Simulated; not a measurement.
Program: an electronic-structure code.

Input:

```yaml
crystal:
  periodic: [false, false, false]
  atoms:
    - { symbol: Ge, position_ang: [0.019025, -0.058967, -0.26049] }
    - { symbol: H, position_ang: [0.137973, -7.5e-05, 1.300102] }
    - { symbol: H, position_ang: [1.414376, -0.005047, -0.922247] }
    - { symbol: H, position_ang: [-0.883994, 1.112361, -0.750259] }
    - { symbol: O, position_ang: [-0.649513, -1.648183, -0.793044] }
    - { symbol: H, position_ang: [-1.567483, -1.757824, -0.482437] }
    - { symbol: C, position_ang: [0.063308, 0.066738, 3.808756] }
    - { symbol: F, position_ang: [-0.696118, -0.971479, 4.144547] }
    - { symbol: F, position_ang: [1.281766, -0.040851, 4.327109] }
    - { symbol: F, position_ang: [-0.509741, 1.213728, 4.161163] }
magnetization:
  spin_polarized: true
  initial_magnetization: 1
basis:
  gaussian: { orbitals: def2-SVP }
hamiltonian:
  xc: pbe
neb:
  order_check: false
  images: 4
  f_tol: 0.05
  max_iterations: 8
  climbing: false
  final_atoms:
    - { symbol: Ge, position_ang: [0.00310902, -0.07442078, -0.46687454] }
    - { symbol: H, position_ang: [0.18899408, 0.11847052, 2.60727514] }
    - { symbol: H, position_ang: [1.40091368, -0.0700178, -1.16520017] }
    - { symbol: H, position_ang: [-0.92755449, 1.0598404, -1.04431349] }
    - { symbol: O, position_ang: [-0.66932113, -1.69140192, -0.92757477] }
    - { symbol: H, position_ang: [-1.62664021, -1.73393257, -0.7424034] }
    - { symbol: C, position_ang: [0.09169189, 0.0859121, 3.71969538] }
    - { symbol: F, position_ang: [-0.63925422, -0.98123456, 4.09122101] }
    - { symbol: F, position_ang: [1.30456821, -0.00212784, 4.29341785] }
    - { symbol: F, position_ang: [-0.51690783, 1.19931345, 4.167957] }
  initial_path: idpp
  relax_end_points: true
```

Run as:

```bash
$ dft run input.yaml --threads 4 --pin off --max-ram 5120MiB --backend cpu --events-out ev --progress --plain --runs-dir out
```

Does this input run?

The program refused the input.

```
Error: invalid value for `basis.gaussian`: such a run doesn't read neb.relax_end_points; remove what it names
```

Time and hardware: the PBE/def2-SVP path search behind this (10 atoms in its input) lasted 0.03 s of wall time on 4 threads of Arm Neoverse N1. The host was shared with other jobs. The program was a development build.
